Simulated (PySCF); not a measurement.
Compound: C5H7BF2S.
Z-matrix (Å and degrees, PBE0-D3(BJ)/def2-SVP geometry), rows numbered from 1:
```
F 
B   1  1.3193
F   2  1.3220  1  116.29
C   2  1.5613  1  123.17  3   179.05
C   4  1.5445  2  112.43  1  -115.35
C   5  1.5276  4  103.54  2  -161.63
C   6  1.5080  5  105.43  4    31.70
S   7  1.6200  6  126.35  5   168.41
C   7  1.5104  6  107.94  5   -11.72
H   4  1.1028  2  109.84  1     6.04
H   5  1.0997  4  112.87  2    75.47
H   5  1.1031  4  109.78  2   -44.26
H   6  1.1055  5  110.44  4   -83.70
H   6  1.0993  5  115.44  4   155.56
H   9  1.0994  4  115.16  2   -82.55
H   9  1.1061  4  110.55  2    38.09
```

All values: PBE0/def2-SVPD (PySCF, non-relativistic), on one gas-phase PBE0-D3(BJ)/def2-SVP geometry that isn't relaxed in the solvent. The solvent is an IEF-PCM continuum (cavity from Bondi-type radii × 1.2), and excitations are vertical TDDFT with non-equilibrium linear response and a frozen core. Only the electrostatic response of the medium enters.

Gas-phase singlets (H = HOMO, L = LUMO):

```tsv
state	E (eV)	λ (nm)	f	leading configurations
S1	2.507	495	0.000	H→L 100%
S2	5.370	231	0.011	H→L+1 84%, H-1→L 14%
S3	5.593	222	0.272	H-1→L 79%, H→L+1 15%
S4	5.710	217	0.021	H→L+2 87%, H→L+3 10%
S5	6.338	196	0.037	H→L+3 77%, H→L+2 10%
```

Give the list for acetone (ε = 20.49), n² = 1.85.

```json
{"state": "S1", "E (eV)": "2.691", "λ (nm)": "461", "f": "0.000", "leading configurations": "H→L 100%", "change by rank (eV)": "+0.184"}
{"state": "S2", "E (eV)": "5.417", "λ (nm)": "229", "f": "0.293", "leading configurations": "H-1→L 94%", "change by rank (eV)": "+0.047"}
{"state": "S3", "E (eV)": "5.796", "λ (nm)": "214", "f": "0.083", "leading configurations": "H→L+1 93%", "change by rank (eV)": "+0.203"}
{"state": "S4", "E (eV)": "6.082", "λ (nm)": "204", "f": "0.011", "leading configurations": "H-2→L 42%, H→L+2 39%, H→L+3 16%", "change by rank (eV)": "+0.372"}
{"state": "S5", "E (eV)": "6.112", "λ (nm)": "203", "f": "0.050", "leading configurations": "H-2→L 56%, H→L+2 30%, H→L+3 10%", "change by rank (eV)": "-0.226"}
```

The ground-state energy changes by -0.253 eV from gas to acetone. By how much does the total energy of gas-phase S1 change?

E(S1) = E(S0) + excitation energy, so it changes by -0.253 + 0.184 = -0.069 eV: it is lowered less than the ground state, which is what a blue shift means. This is the vertical state, with the slow part of the continuum still set for S0.

How do the frontier levels move from gas to acetone?

| orbital | gas (eV) | solvent (eV) | change (eV) |
| --- | --- | --- | --- |
| LUMO+2 | 0.14 | 0.42 | +0.28 |
| LUMO+1 | -0.25 | 0.05 | +0.30 |
| LUMO | -2.19 | -2.12 | +0.07 |
| HOMO | -6.45 | -6.57 | -0.12 |
| HOMO-1 | -8.20 | -8.17 | +0.03 |
| HOMO-2 | -9.78 | -9.37 | +0.41 |
| HOMO-3 | -10.11 | -9.73 | +0.38 |

The HOMO–LUMO gap goes from 4.26 to 4.45 eV.

Hardware: one thread, Arm Neoverse V1, on a shared host. Cost: 48 s of wall time. This is the whole response run at PBE0/def2-SVPD in acetone, SCF included.
